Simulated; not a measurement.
Reactions of `C[S][Sn][F]`.

Calculated with an electronic-structure code (gas phase, PBE0-D4/def2-TZVP geometries, no zero-point term in ΔE). CCSD(T)/CBS is the MP2 limit (def2-TZVPP, def2-QZVPP) plus CCSD(T) − MP2 in def2-TZVPP, frozen cores. This one scheme is used for every species. DFT in def2-TZVPP. Triplets are unrestricted, without spin–orbit coupling. def2 core potentials past Kr. For Br, Sn outer-core shells are correlated without core-valence functions, which leaves a few kJ/mol of doubt a bond. Scalar relativity is left out up to krypton. One conformer a species, not always the lowest.

```csv
reaction,ωB97M-V (kJ/mol),ωB97X-V (kJ/mol),PBE0-D4 (kJ/mol),HF/CBS(def2) (kJ/mol),CCSD(T)/CBS(def2) (kJ/mol)
`C[S][Sn][F]` → `[CH2]` (triplet) + `[F][Sn][SH]`,423,431,421,269,423
`C[S][Sn][F]` + H₂S → `C[S][Sn][SH]` + H–F,8,13,-6,16,-3
`C[S][Sn][F]` + HCl → `C[S][Sn][Cl]` + H–F,-27,-23,-36,-28,-34
`C[S][Sn][F]` + `CC` → `C[CH2][Sn][F]` + CH₃SH,141,140,149,141,143
`C[S][Sn][F]` + `N[SiH]([SiH3])Br` → `[F][Sn][Br]` + `CS[SiH](N)[SiH3]`,-7,-9,-7,-12,-5
`C[S][Sn][F]` + `O[SiH3]` → `C[S][Sn][O][SiH3]` + H–F,27,29,22,31,15
`C[S][Sn][F]` + NH₃ → `C[S][Sn][NH2]` + H–F,75,78,71,84,67
```

Largest T1 diagnostic: 0.016, for `[F][Sn][SH]`.

Wall times of runs on species here: PBE0-D4/def2-TZVP vibrational analysis (14 runs), 1.2 s to 2.3 min each. They ran on 2 to 4 threads of various AMD EPYC, Arm Neoverse and Intel Xeon processors (where recorded). Some shared hosts; development build.
